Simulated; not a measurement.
A set of 12 reactions (bond dissociation), with CCSD(T)/CBS values in kJ/mol:

```
                                                      reaction     ΔE
               `N[SiH2]N[SiH2]N` → `[NH][SiH2]N`• + `N[SiH2]`•  500.8
              `[SiH3][SnH]([Cl])[I]` → I• + `[SiH3][SnH][Cl]`•  314.8
            `C[SiH2]S[SiH2]Cl` → `[CH3]`• + `[SiH2]S[SiH2]Cl`•  392.1
           `C=C[SiH2]N[SiH2]O` → `C=C[SiH2][NH]`• + `O[SiH2]`•  513.0
        `[CH3][GeH]([F])[InH2]` → `[CH3][GeH][F]`• + `[InH2]`•  276.7
                      `CO[SiH](C)C#N` → `C[O]`• + `C[SiH]C#N`•  512.9
            `C=[CH][SnH]([Cl])[Cl]` → Cl• + `C=[CH][SnH][Cl]`•  403.4
                `[Cl][SnH]([Br])[Br]` → Cl• + `[Br][SnH][Br]`•  381.6
                  `N[SiH2][SiH](O)O` → `N[SiH2]`• + `O[SiH]O`•  333.1
                  `C[S][GeH]([F])[Cl]` → Cl• + `C[S][GeH][F]`•  424.8
                  `[Li][O]C(C)(C)C` → `C[C](C)C`• + `[Li][O]`•  443.7
`[SiH3][SiH]([SiH3])[SiH3]` → `[SiH3]`• + `[SiH3][SiH][SiH3]`•  322.3
```

Isolated molecules relaxed with PBE0-D4/def2-TZVP; ΔE leaves out vibrations. CBS: MP2 limit from def2 TZ/QZ plus the TZ coupled-cluster correction, frozen cores. This one scheme is used for every species, atoms too. Functionals use def2-TZVPP. B3LYP here is the variant with VWN-RPA as its local correlation; programs differ in this. No spin–orbit coupling; open shells (•) take unrestricted orbitals. Spin–orbit coupling would lower the free atoms: a little for Cl; strongly for I. def2 core potentials past Kr. For Br, Ge, I, In, Li, Sn outer-core shells are correlated without core-valence functions, so the limit isn't a true one: a few kJ/mol of doubt a bond, and 10 to 20 or more in all where bonds break to atoms. Scalar relativity is left out up to krypton. One conformer a species, not always the lowest.

Q: Give the mean, mean absolute and largest difference (level minus CCSD(T)/CBS, kJ/mol) for: r2SCAN-D4, B97M-V, r2SCANh-D4, r2SCAN0-D4, ωB97M-V, revPBE, r2SCAN, B3LYP, HF/def2-TZVPP, MP2/def2-TZVPP, HF/def2-QZVPP, HF/CBS(def2), MP2/CBS(def2), CCSD/CBS(def2). (Estimate.)

A: the program gave:
```
         level    mean  mean absolute  largest
     r2SCAN-D4   -32.2           32.2    -49.8
        B97M-V   -17.6           17.6    -34.6
    r2SCANh-D4   -32.4           32.4    -49.1
    r2SCAN0-D4   -32.9           32.9    -49.2
       ωB97M-V    -9.4           10.1    -32.0
        revPBE   -56.8           56.8    -84.5
        r2SCAN   -34.7           34.7    -52.5
         B3LYP   -45.3           45.3    -53.4
 HF/def2-TZVPP  -120.7          120.7   -183.5
MP2/def2-TZVPP     7.5           12.0     33.9
 HF/def2-QZVPP  -120.7          120.7   -184.3
  HF/CBS(def2)  -120.7          120.7   -184.4
 MP2/CBS(def2)    23.0           23.0     49.3
CCSD/CBS(def2)    -9.2            9.2    -17.5
```

The largest T1 diagnostic in the set is 0.022, for `C[SiH]C#N`• (customary mark 0.045).

CCSD(T)/CBS is a level of theory with its own doubt, and the functionals carry their triple-zeta basis error, so these figures describe this set and don't rank the functionals.

Wall-clock times of runs on species here (2 to 15 atoms): PBE0-D4/def2-TZVPP single point (31 runs), 0.35 to 7.5 s each on 2 to 4 threads, plus one NVIDIA H100 GPU for one of the runs; r2SCANh-D4/def2-TZVPP single point (31 runs), 0.8 to 12 s each on 2 to 4 threads, plus one NVIDIA H100 GPU for one of the runs; B97M-V/def2-TZVPP single point (31 runs), 1.1 to 16 s each on 2 to 4 threads, plus one NVIDIA H100 GPU for one of the runs; CCSD(T)/def2-QZVPP single point (7 runs), 3.2 to 38 s each on 2 threads, plus one NVIDIA H100 GPU for 3 of the runs; PBE0-D4/def2-TZVP relaxation (31 runs), 1.4 to 90 s each on 2 to 4 threads, plus one NVIDIA H100 GPU for 2 of the runs; CCSD(T)/def2-TZVPP single point (31 runs), 1 s to 17 min each on 2 to 4 threads, plus one NVIDIA H100 GPU for 4 of the runs. They ran on various AMD EPYC, Arm Neoverse and Intel Xeon processors (where recorded). Some hosts and some GPUs were shared, and the program was a development build.
